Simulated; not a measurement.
The numbers below are computed, except where a source is named.
Coulomb parameter of the 6d shell of the dubnium ion Db3+ in the model configuration [Rn] 5f14 6d0.5 7s1.5, as a second difference U = [E(n + 0.5) + E(n - 0.5) - 2 E(n)] / (0.5)^2 with all orbitals relaxed. "Bare": the charge of the atom changes with n. "Screened": the 7s shell takes up the change at fixed total charge, which measures U(6d,6d) + U(7s,7s) - 2 U(6d,7s). Level of theory: scalar-relativistic Kohn-Sham, PBE, spin-unpolarised, spherical densities, finite nucleus; Fermi nuclear charge, rms radius 5.96 fm (estimated from 0.836 A^(1/3) + 0.57 fm) (a radial shooting solver on a logarithmic mesh with Libxc functionals).

| case | configuration | E - E(n) (eV) |
|---|---|---|
| start | [Rn] 5f14 6d0.5 7s1.5 | 0.000 |
| bare +0.5 | [Rn] 5f14 6d1 7s1.5 | -13.379 |
| bare -0.5 | [Rn] 5f14 7s1.5 | 16.030 |
| screened +0.5 | [Rn] 5f14 6d1 7s1 | 0.312 |
| screened -0.5 | [Rn] 5f14 7s2 | -0.213 |

U(bare) = 10.605 eV, U(screened by 7s) = 0.395 eV, against the Slater integral F0(6d,6d) = 12.197 eV with frozen orbitals.

Cost: 5 timed runs behind this needed 0.2 to 0.21 s of wall time each (median 0.21 s), on one thread (processor not recorded).
